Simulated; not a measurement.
Values are calculated unless marked as measured or tabulated.
Ionisation ladder of gold, from Au66+ to Au78+. Each ion is in the ground configuration listed by NIST, and IE = E(next ion) - E(this ion), with E = 0 for the bare nucleus. Code: a radial shooting solver on a logarithmic mesh with Libxc functionals. Model: Dirac Kohn-Sham, PBE, spin-unpolarised, spherical densities, point nucleus; open shells are shared between the two j in proportion to 2j + 1.

species	configuration	E (hartree)	IE, Delta-SCF (eV)	IE, NIST (eV)	kind	error (eV)
Au66+	[Ne] 3s2 3p1	-13711.0263	7587.5	7910	theory	-322.5
Au67+	[Ne] 3s2	-13432.1894	8243.5	8210	theory	+33.5
Au68+	[Ne] 3s1	-13129.2464	8377.4	8360	theory	+17.4
Au69+	[Ne]	-12821.3839	18722.7	18040	theory	+682.7
Au70+	[He] 2s2 2p5	-12133.3371	19100.0	18400	theory	+700.0
Au71+	[He] 2s2 2p4	-11431.4267	19479.0	18790	theory	+689.0
Au72+	[He] 2s2 2p3	-10715.5861	19859.4	19150	theory	+709.4
Au73+	[He] 2s2 2p2	-9985.7660	20240	21470	theory	-1229.5
Au74+	[He] 2s2 2p1	-9241.9418	20621	21920	theory	-1298.8
Au75+	[He] 2s2	-8484.1268	22589	22500	theory	+89.1
Au76+	[He] 2s1	-7653.9938	22911	22868.1	theory	+43.2
Au77+	[He]	-6812.0174	92037	91515.8	theory	+520.8
Au78+	1s1	-3429.7355	93328	93254.6	theory	+73.2

Reference values: NIST Atomic Spectra Database (exp. = measured, semi-emp. = semi-empirical, theory = theoretical value adopted there). The ionisation energy per charge of the ion left behind rises most, in proportion, at Au77+ ([He]), from 297.55 to 1180.0 eV. Spin polarisation and multiplet splitting are left out, so open shells lie too high by an amount that depends on their filling. Sharing an open shell by 2j + 1 raises it above the true ground level by a part of the spin-orbit splitting, which enters the differences from NIST. Nuclear size, the Breit interaction and QED, all absent here, shift the 1s and 2s values of heavy ions.

Beside tabulated values, note that spin-unpolarised runs miss the spin-polarisation part of the exchange energy of open shells.

Timing: 13 timed runs behind this needed 0.02 to 0.05 s of wall time each (median 0.03 s), on one thread (processor not recorded).
